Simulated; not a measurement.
The numbers below are computed, except where a source is named.
Ca IV, 17 electrons, occupied as [Ne] 3s2 3p5 (the NIST ground configuration). Level of theory: scalar-relativistic Kohn-Sham, OLYP, spin-polarised, spherical densities, finite nucleus; open shells are filled with parallel spins first; Fermi nuclear charge, rms radius 3.4776 fm (a radial shooting solver on a logarithmic mesh with Libxc functionals).

Unscreened Slater integrals over Kohn-Sham orbitals (eV). They are taken over the spin-up orbitals. Empty in this configuration: 3d.

integral,value
"F0(3p,3p)",20.457
"F2(3p,3p)",10.385
"F0(3p,3s)",21.129
"G1(3p,3s)",14.133
"F0(3p,2p)",27.681
"F2(3p,2p)",5.2858
"G0(3p,2p)",2.0977
"G2(3p,2p)",2.1542
"F0(3p,3d)",18.586
"F2(3p,3d)",9.0008
"G1(3p,3d)",11.240
"G3(3p,3d)",6.8362
"F0(3s,3s)",21.877
"F0(3s,2p)",28.978
"G1(3s,2p)",2.3367
"F0(3s,3d)",19.132
"G2(3s,3d)",8.5826
"F0(2p,2p)",76.194
"F2(2p,2p)",35.631
"F0(2p,3d)",23.477
"F2(2p,3d)",3.9140
"G1(2p,3d)",2.6214
"G3(2p,3d)",1.4794
"F0(3d,3d)",17.139
"F2(3d,3d)",8.1915
"F4(3d,3d)",5.1528

Derived for the open shells (J is the average intra-shell exchange parameter used in DFT+U). 3p: J = F2/5 = 2.077 eV.

Time and hardware: the run behind this took 0.12 s (wall time) on one thread (processor not recorded).
